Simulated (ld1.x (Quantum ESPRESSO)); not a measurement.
# Pseudopotential generation for Bi (Z = 83): PAW, LDA (PZ), scalar-relativistic.

Input for ld1.x (Quantum ESPRESSO) 7.5:

```
&input
   title='Bi', zed=83., rel=1, dft='PZ', iswitch=3,
   config='[Xe] 4f14 5d10 6s2 6p3',
   nld=3, rlderiv=2.45, eminld=-4.0, emaxld=5.0, deld=0.02
 /
 &inputp
   pseudotype=3, lpaw=.true., tm=.true., lloc=-1, rcloc=1.70,
   nlcc=.true.,
   which_augfun='BESSEL', rmatch_augfun=1.30,
   file_pseudopw='Bi.UPF', file_wfcaegen='ae.wfc', file_wfcncgen='nc.wfc', file_beta='beta', file_chi='chi', file_wfcusgen='us.wfc'
 /
6
6S  1  0   2.00   0.00  1.70  2.25  0.0
6S  1  0   0.00  -0.20  1.70  2.25  0.0
6P  2  1   3.00   0.00  1.35  1.90  0.0
6P  2  1   0.00   0.05  1.35  1.90  0.0
5D  3  2  10.00   0.00  1.95  2.05  0.0
5D  3  2   0.00   0.40  1.95  2.05  0.0
 &test
   configts(1)='5d10 6s2 6p3'
 /
```

Command:

```bash
ld1.x < Bi.in > Bi.out
```

The program printed (shortened: banner, matrices, multipoles, cross overlaps and the repeated all-electron block are left out):

```
[... start of the log left out ...]

       Warning: n=2, l=1 expected 0 nodes, found 1
       Setting wfc to zero for this iteration
       (This warning will only be printed once per wavefunction)

       Zero norm: self consistency problem; state:  3 (l=  1, j=0.0)

       Warning: n=3, l=2 expected 0 nodes, found 1
       Setting wfc to zero for this iteration
       (This warning will only be printed once per wavefunction)

       Zero norm: self consistency problem; state:  3 (l=  1, j=0.0)
       Zero norm: self consistency problem; state:  1 (l=  2, j=0.0)

       Warning: n=1, l=0 expected 0 nodes, found 1
       Setting wfc to zero for this iteration
       (This warning will only be printed once per wavefunction)

       Zero norm: self consistency problem; state:  2 (l=  0, j=0.0)
       Zero norm: self consistency problem; state:  3 (l=  1, j=0.0)
       Zero norm: self consistency problem; state:  1 (l=  2, j=0.0)
       Zero norm: self consistency problem; state:  2 (l=  0, j=0.0)
       Zero norm: self consistency problem; state:  3 (l=  1, j=0.0)
       Zero norm: self consistency problem; state:  1 (l=  2, j=0.0)
       Zero norm: self consistency problem; state:  2 (l=  0, j=0.0)
       Zero norm: self consistency problem; state:  3 (l=  1, j=0.0)
       Zero norm: self consistency problem; state:  1 (l=  2, j=0.0)
       Zero norm: self consistency problem; state:  2 (l=  0, j=0.0)
       Zero norm: self consistency problem; state:  3 (l=  1, j=0.0)

 %%%%%%%%%%%%%%%%%%%%%%%%%%%%%%%%%%%%%%%%%%%%%%%%%%%%%%%%%%%%%%%%%%%%%%%%%%%%%%
     Error in routine run_pseudo (1):
     Errors in PS-KS equation
 %%%%%%%%%%%%%%%%%%%%%%%%%%%%%%%%%%%%%%%%%%%%%%%%%%%%%%%%%%%%%%%%%%%%%%%%%%%%%%

     stopping ...
```

The run stopped because the pseudo-atom solver did not find the valence states with the expected number of nodes, which is the usual sign of a ghost state.

The run took about 0.66 s on one core of a shared server CPU.
